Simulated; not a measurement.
Nudged elastic band run: Cl2H3Sn

Input file:

```yaml
crystal:
  periodic: [false, false, false]
  atoms:
    - { symbol: Sn, position_ang: [0.008873, -0.01424, -0.194686] }
    - { symbol: Cl, position_ang: [-0.072493, 0.128715, 2.142763] }
    - { symbol: H, position_ang: [1.642539, 0.083844, -0.66245] }
    - { symbol: Cl, position_ang: [-1.086091, 1.881658, -1.028306] }
    - { symbol: H, position_ang: [-0.893293, -1.380158, -0.661194] }
    - { symbol: H, position_ang: [0.086664, -0.153019, 5.432572] }
magnetization:
  spin_polarized: true
  initial_magnetization: 1
basis:
  gaussian: { orbitals: def2-SVP }
hamiltonian:
  xc: pbe0
  dispersion: d4
neb:
  order_check: false
  images: 5
  f_tol: 0.5
  max_iterations: 60
  final_atoms:
    - { symbol: Sn, position_ang: [0.01970084, -0.03310957, -0.25950658] }
    - { symbol: Cl, position_ang: [0.00278424, -0.00649198, 3.4608254] }
    - { symbol: H, position_ang: [1.61692664, 0.05817688, -0.92682317] }
    - { symbol: Cl, position_ang: [-1.09517507, 1.89788529, -1.06794771] }
    - { symbol: H, position_ang: [-0.85793383, -1.37071768, -0.92684611] }
    - { symbol: H, position_ang: [-0.00010382, 0.00105705, 4.74899717] }
  initial_path:
    images:
      - { positions_ang: [[0.008873, -0.01424, -0.194686], [-0.072493, 0.128715, 2.142763], [1.642539, 0.083844, -0.66245], [-1.086091, 1.881658, -1.028306], [-0.893293, -1.380158, -0.661194], [0.086664, -0.153019, 5.432572]] }
      - { positions_ang: [[0.00593569, -0.00952987, -0.12978547], [-0.04836991, 0.08589126, 2.31518052], [1.64199311, 0.05585191, -0.63472347], [-1.10241008, 1.9098874, -0.95314551], [-0.8686459, -1.39344323, -0.63388024], [0.05769608, -0.10185746, 5.06505318]] }
      - { positions_ang: [[0.00299839, -0.00481974, -0.06488494], [-0.02424682, 0.04306751, 2.48759804], [1.64144722, 0.02785981, -0.60699695], [-1.11872915, 1.9381168, -0.87798502], [-0.84399879, -1.40672846, -0.60656648], [0.02872816, -0.05069592, 4.69753436]] }
      - { positions_ang: [[6.108e-05, -0.00010961, 1.558e-05], [-0.00012373, 0.00024377, 2.66001555], [1.64090133, -0.00013228, -0.57927042], [-1.13504823, 1.96634619, -0.80282453], [-0.81935169, -1.42001369, -0.57925272], [-0.00023976, 0.00046562, 4.33001553]] }
      - { positions_ang: [[0.00660767, -0.0111096, -0.08649181], [0.00084559, -0.00200148, 2.92695217], [1.63290976, 0.01930411, -0.69512134], [-1.12175718, 1.94352589, -0.89119892], [-0.8322124, -1.40358169, -0.69511719], [-0.00019444, 0.00066276, 4.46967608]] }
      - { positions_ang: [[0.01315425, -0.02210958, -0.17299919], [0.00181491, -0.00424673, 3.19388878], [1.6249182, 0.0387405, -0.81097225], [-1.10846612, 1.92070559, -0.97957331], [-0.84507311, -1.38714968, -0.81098165], [-0.00014913, 0.00085991, 4.60933663]] }
      - { positions_ang: [[0.01970084, -0.03310957, -0.25950658], [0.00278424, -0.00649198, 3.4608254], [1.61692664, 0.05817688, -0.92682317], [-1.09517507, 1.89788529, -1.06794771], [-0.85793383, -1.37071768, -0.92684611], [-0.00010382, 0.00105705, 4.74899717]] }
```

Command:

```bash
$ dft run input.yaml --threads 2 --pin off --max-ram 3072MiB --backend cpu --events-out ev --progress --plain --runs-dir out
```

Output, in part (warnings, iteration lines, the closing report on the highest movable image, with atoms numbered from 0):

```
NEB end point (image 0): max|allowed force component| = 1.697e-3 eV/Å (the criterion of neb.relax_end_points is 1.000e-1)
NEB end point (image 6): max|allowed force component| = 4.413e-3 eV/Å (the criterion of neb.relax_end_points is 1.000e-1)
NEB iter   1: max|band force component| = 3.678e0 eV/Å  barrier→ = 0.3468 eV  barrier← = 0.9166 eV  Δτ_max = 0.2000 Å  (195 SCF iters)
NEB iter   2: max|band force component| = 1.896e0 eV/Å  barrier→ = 0.2751 eV  barrier← = 0.8449 eV  Δτ_max = 0.1346 Å  (151 SCF iters)
NEB iter   3: max|band force component| = 3.940e0 eV/Å  barrier→ = 0.2720 eV  barrier← = 0.8418 eV  Δτ_max = 0.0680 Å  (149 SCF iters)
NEB iter   4: max|band force component| = 1.475e0 eV/Å  barrier→ = 0.2455 eV  barrier← = 0.8153 eV  Δτ_max = 0.0553 Å  (153 SCF iters)
NEB iter   5: max|band force component| = 5.182e-1 eV/Å  barrier→ = 0.2904 eV  barrier← = 0.8603 eV  CI = image 3  Δτ_max = 0.0645 Å  (140 SCF iters)
NEB iter   6: max|band force component| = 1.711e-1 eV/Å  barrier→ = 0.2730 eV  barrier← = 0.8429 eV  CI = image 3  Δτ_max = 0.0000 Å  (278 SCF iters)
Total energy: -30908.68400405 eV, -1135.8731864905 hartree
Atom 0 at     0.010768    -0.017749     0.045584 Å, force     0.014068    -0.025614    -0.141330 eV/Å
Atom 1 at    -0.022920     0.040373     2.506728 Å, force    -0.006770     0.011668     0.187586 eV/Å
Atom 2 at     1.638281     0.070944    -0.474114 Å, force     0.008417     0.000248    -0.005807 eV/Å
Atom 3 at    -1.088622     1.886219    -0.783680 Å, force    -0.011465     0.019938    -0.000958 eV/Å
Atom 4 at    -0.879874    -1.382952    -0.473892 Å, force    -0.004063    -0.006711    -0.005751 eV/Å
Atom 5 at     0.028567    -0.050034     4.208073 Å, force    -0.000187     0.000472    -0.033739 eV/Å
Dipole moment:     0.231155    -0.400261    -0.150778 e Å
```

It converged. The threshold of 0.5 eV/Å is loose, so the images may lie well off the minimum-energy path. Another band between the same ends (5 images) ends at a top of the same energy, where a vibrational analysis finds 1 clearly imaginary mode.

Final band (atoms are numbered from 1 in the order of the input):

```json
{"image": "0", "path coordinate (Å)": "0.00", "energy (kcal/mol)": "0.0", "Sn1–Cl2 (Å)": "2.34", "Cl2–H6 (Å)": "3.31"}
{"image": "1", "path coordinate (Å)": "0.46", "energy (kcal/mol)": "0.2", "Sn1–Cl2 (Å)": "2.34", "Cl2–H6 (Å)": "2.81"}
{"image": "2", "path coordinate (Å)": "0.92", "energy (kcal/mol)": "1.7", "Sn1–Cl2 (Å)": "2.35", "Cl2–H6 (Å)": "2.31"}
{"image": "3", "path coordinate (Å)": "1.38", "energy (kcal/mol)": "6.3", "Sn1–Cl2 (Å)": "2.46", "Cl2–H6 (Å)": "1.70"}
{"image": "4", "path coordinate (Å)": "1.85", "energy (kcal/mol)": "-9.3", "Sn1–Cl2 (Å)": "2.96", "Cl2–H6 (Å)": "1.30"}
{"image": "5", "path coordinate (Å)": "2.32", "energy (kcal/mol)": "-12.6", "Sn1–Cl2 (Å)": "3.33", "Cl2–H6 (Å)": "1.29"}
{"image": "6", "path coordinate (Å)": "2.79", "energy (kcal/mol)": "-13.1", "Sn1–Cl2 (Å)": "3.72", "Cl2–H6 (Å)": "1.29"}
```

Run time: 100 s on 2 threads of Arm Neoverse V2 (shared host), peak memory 0.23 GiB.
